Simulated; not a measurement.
Consider the formal exchange of groups at a Ga–N bond: `[CH3][Ga]([Cl])[N]=C=O` + SiH₄ → `[CH3][Ga]([SiH3])[Cl]` + `N=C=O`.

Calculated with an electronic-structure code (gas phase, PBE0-D4/def2-TZVP geometries, no zero-point term in ΔE). CCSD(T)/CBS is the MP2 limit (def2-TZVPP, def2-QZVPP) plus CCSD(T) − MP2 in def2-TZVPP, frozen cores. This one scheme is used for every species. Functionals use def2-TZVPP. B3LYP here is the variant with VWN-RPA as its local correlation; programs differ in this. HSE06 is defined as in plane-wave codes. For Ga outer-core shells are correlated without core-valence functions, which leaves a few kJ/mol of doubt a bond. Scalar relativity is left out up to krypton. Each species was taken in one conformer, which may not be the lowest.

`[CH3][Ga]([Cl])[N]=C=O`:

```xyz
9

C     1.797   -0.148   -0.367
Ga   -0.020    0.479   -0.121
Cl   -0.654    2.493   -0.474
N    -1.361   -0.630    0.455
C    -2.533   -0.640    0.723
O    -3.662   -0.721    0.998
H     2.240   -0.364    0.608
H     1.792   -1.072   -0.947
H     2.401    0.602   -0.874
```

SiH₄:

Z-matrix (Å, degrees):
```
Si
H 1 1.485
H 1 1.485 2 109.5
H 1 1.485 2 109.5 3 -120.0
H 1 1.485 2 109.5 3 120.0
```

`[CH3][Ga]([SiH3])[Cl]`:

```xyz
10

C     0.008    1.941   -0.456
Ga   -0.440    0.247    0.422
Si    0.373   -1.991    0.054
Cl   -1.923    0.414    1.998
H    -0.225    1.883   -1.522
H     1.078    2.141   -0.364
H    -0.551    2.765   -0.012
H    -0.269   -2.966    0.973
H     1.848   -2.031    0.259
H     0.101   -2.401   -1.352
```

`N=C=O`:

```xyz
4

N    -0.564   -0.393    0.338
C     0.135    0.287   -0.376
O     0.691    0.958   -1.142
H    -0.263   -0.853    1.179
```

```tsv
level	ΔE (kJ/mol)	difference from CCSD(T)/CBS
LDA (SPW92)	47.5	-23.3
PBE-D4	47.8	-23.0
revPBE-D4	51.5	-19.3
r2SCAN-D4	63.1	-7.7
B97M-V	63.6	-7.2
PBE0-D4	56.7	-14.1
B3LYP-D4	65.7	-5.1
r2SCANh-D4	64.8	-6.0
r2SCAN0-D4	67.5	-3.3
HSE06-D4	56.7	-14.1
BHLYP-D4	76.1	5.3
CAM-B3LYP-D4	72.6	1.8
ωB97X-V	70.6	-0.2
B2PLYP	73.5	2.7
PBE	47.6	-23.2
revPBE	48.1	-22.7
BLYP	59.0	-11.8
r2SCAN	62.9	-7.9
B3LYP	65.6	-5.2
r2SCANh	64.7	-6.1
HSE06	56.7	-14.1
BHLYP	77.7	6.9
CAM-B3LYP	72.6	1.8
LC-ωPBE	66.4	-4.4
RPA@PBE/def2-TZVPP	74.6	3.8
HF/def2-SVP	101.3	30.5
MP2/def2-SVP	93.1	22.3
CCSD/def2-SVP	87.3	16.5
CCSD(T)/def2-SVP	86.0	15.2
HF/def2-TZVPP	97.1	26.3
MP2/def2-TZVPP	82.7	11.9
SCS-MP2/def2-TZVPP	85.4	14.6
CCSD/def2-TZVPP	77.6	6.8
CCSD(T)/def2-TZVPP	75.6	4.8
HF/def2-QZVPP	97.9	27.1
MP2/def2-QZVPP	80.2	9.4
SCS-MP2/def2-QZVPP	83.3	12.5
HF/CBS(def2)	98.0	27.2
MP2/CBS(def2)	77.9	7.1
CCSD/CBS(def2)	72.8	2.0
CCSD(T)/CBS	70.8	0
```

Largest T1 diagnostic among the species: 0.018.

Leaving LDA and LC-ωPBE aside and taking each functional with its dispersion term where it has one, the values spread over 28.3 kJ/mol, from PBE-D4 to BHLYP-D4. From BLYP to BHLYP (50 % exact exchange), in def2-TZVPP and without D4, ΔE moves by +18.7 kJ/mol.

CCSD(T)/CBS has its own doubt, a few kJ/mol and more with outer-core shells, so smaller differences from it don't rank the levels.

Wall-clock times of runs on species here (4 to 10 atoms): revPBE-D4/def2-TZVPP single point (4 runs), 1 to 2.2 s each on 2 to 4 threads; BHLYP-D4/def2-TZVPP single point (4 runs), 0.5 to 4.1 s each on 2 to 4 threads; r2SCAN-D4/def2-TZVPP single point (4 runs), 1.2 to 5.5 s each on 2 to 4 threads; r2SCANh-D4/def2-TZVPP single point (4 runs), 1.1 to 6.5 s each on 2 to 4 threads; CCSD(T)/def2-QZVPP single point (2 runs), 12 to 28 s each on 2 threads; PBE0-D4/def2-TZVP vibrational analysis (4 runs), 9 s to 3.2 min each on 2 to 4 threads. They ran on Arm Neoverse V1 or Intel Xeon Platinum 8581C (where recorded). Some hosts were shared, and the program was a development build.
